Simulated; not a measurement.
`[CH3][Sn]([F])([F])[C]#N` + H₂ → `N#[C][SnH]([F])[F]` + CH₄ at 700 K and 1 bar (hydrogenolysis of the Sn–C bond).

Gas-phase electronic energies from the program, PBE0-D4/def2-TZVP geometries. CCSD(T)/CBS adds triple-zeta CCSD(T) − MP2 to the extrapolated MP2 energy (def2 sets, frozen cores). This one scheme is used for every species. def2 core potentials past Kr. For Sn outer-core shells are correlated without core-valence functions, which leaves a few kJ/mol of doubt a bond.

| species | CCSD(T)/CBS energy (Eh) | H − E (kJ/mol) | S (J/(mol·K)) |
| --- | --- | --- | --- |
| `[CH3][Sn]([F])([F])[C]#N` | -546.28404 | 209.2 | 520.2 |
| H₂ | -1.17544 | 46.8 | 155.3 |
| `N#[C][SnH]([F])[F]` | -507.00240 | 112.0 | 439.3 |
| CH₄ | -40.46206 | 145.9 | 224.0 |

H − E and S are ideal-gas, rigid-rotor, harmonic terms from PBE0-D4/def2-TZVP. The MP2-based limit puts H₂ 0.8 mEh under its directly extrapolated value; such offsets cancel only in part. 1 Eh = 2625.50 kJ/mol, R = 8.31446 J/(mol·K).

Q: By hand: ΔE, ΔH, ΔS and ΔG.

A: ΔE = (-507.00240) + (-40.46206) − (-546.28404) − (-1.17544) = -0.00498 Eh = -13.1 kJ/mol. Δ(H − E) = 112.0 + 145.9 − 209.2 − 46.8 = 1.9, so ΔH = -11.2 kJ/mol. ΔS = 439.3 + 224.0 − 520.2 − 155.3 = -12.2 J/(mol·K). ΔG = -11.2 − 700 × (-12.2)/1000 = -2.7 kJ/mol.

Q: By hand: the equilibrium constant, and the temperature at which ΔG would vanish if ΔH and ΔS stayed fixed.

A: log₁₀ K = −ΔG/(RT ln 10) = 0.2. ΔG = 0 at ΔH/ΔS = 918 K, though so small a ΔS makes that figure unsure.

TΔS isn't small against ΔH here. The sign of ΔG lies within the doubt. A doubt of 5 kJ/mol in ΔE shifts log₁₀ K by 0.4 here. Modes under 60 cm⁻¹, often nearly free rotors, make the harmonic entropy too high. These are equilibria of isolated gas molecules and say nothing of rates. Largest T1 diagnostic: 0.015 (customary marks: 0.02 for closed shells, 0.045 for open ones).

Wall times of runs on species here (2 to 9 atoms): PBE0-D4/def2-TZVP relaxation (4 runs), 0.15 to 32 s each on 2 threads, plus one NVIDIA H100 GPU for one of the runs; PBE0-D4/def2-TZVP vibrational analysis (4 runs), 0.15 s to 1.9 min each on 2 threads, plus one NVIDIA H100 GPU for one of the runs. The processor was AMD EPYC 7R13 (where recorded). Some hosts and some GPUs were shared, so the times are rough. The program was a development build.
